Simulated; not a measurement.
Cf, configuration [Rn] 5f10 7s2. Calculated with a radial shooting solver on a logarithmic mesh with Libxc functionals: Dirac Kohn-Sham, PBE, spin-unpolarised, spherical densities, point nucleus; open shells are shared between the two j in proportion to 2j + 1.

Unscreened Slater integrals over Kohn-Sham orbitals (eV). Large and small components are both included.

integral,value
"F0(5f7/2,5f7/2)",20.414
"F2(5f7/2,5f7/2)",9.8707
"F4(5f7/2,5f7/2)",6.3739
"F6(5f7/2,5f7/2)",4.6567
"F0(5f7/2,7s1/2)",7.9767
"G3(5f7/2,7s1/2)",0.45025
"F0(5f7/2,5f5/2)",20.822
"F2(5f7/2,5f5/2)",10.097
"F4(5f7/2,5f5/2)",6.5290
"G2(5f7/2,5f5/2)",10.081
"G4(5f7/2,5f5/2)",6.5209
"G6(5f7/2,5f5/2)",4.7677
"F0(5f7/2,6p3/2)",15.938
"F2(5f7/2,6p3/2)",6.8156
"G2(5f7/2,6p3/2)",4.4820
"G4(5f7/2,6p3/2)",3.2667
"F0(7s1/2,7s1/2)",6.2478
"F0(7s1/2,5f5/2)",8.0042
"G3(7s1/2,5f5/2)",0.40349
"F0(7s1/2,6p3/2)",7.7545
"G1(7s1/2,6p3/2)",0.90211
"F0(5f5/2,5f5/2)",21.249
"F2(5f5/2,5f5/2)",10.345
"F4(5f5/2,5f5/2)",6.7011
"F0(5f5/2,6p3/2)",16.127
"F2(5f5/2,6p3/2)",6.7725
"G2(5f5/2,6p3/2)",4.2875
"G4(5f5/2,6p3/2)",3.1519
"F0(6p3/2,6p3/2)",14.074
"F2(6p3/2,6p3/2)",7.6357

Timing: the calculation behind this needed 0.31 s of wall time on one thread (processor not recorded).
